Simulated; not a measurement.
Species: neutral tennessine. Configuration: [Rn] 5f14 6d10 7p5 7d2 (a chosen configuration; the ground configuration is not known). Calculated with a radial shooting solver on a logarithmic mesh with Libxc functionals: Dirac Kohn-Sham, LDA (Slater exchange, Perdew-Wang correlation), spin-unpolarised, spherical densities, finite nucleus; open shells fill j = l - 1/2 first; Fermi nuclear charge, rms radius 6.13 fm (estimated from 0.836 A^(1/3) + 0.57 fm).

X-ray form factor f0, the Fourier transform of the density (f0(0) = 117):

| sin(theta)/lambda (1/angstrom) | f0 (electrons) |
|---|---|
| 0.05 | 114.740 |
| 0.1 | 110.136 |
| 0.15 | 104.957 |
| 0.2 | 99.654 |
| 0.25 | 94.458 |
| 0.3 | 89.484 |
| 0.4 | 80.364 |
| 0.5 | 72.453 |
| 0.6 | 65.723 |
| 0.8 | 55.125 |
| 1 | 47.232 |
| 1.25 | 39.955 |
| 1.5 | 34.624 |
| 2 | 26.848 |

Time and hardware: the run behind this took 0.21 s (wall time) on one thread (processor not recorded).
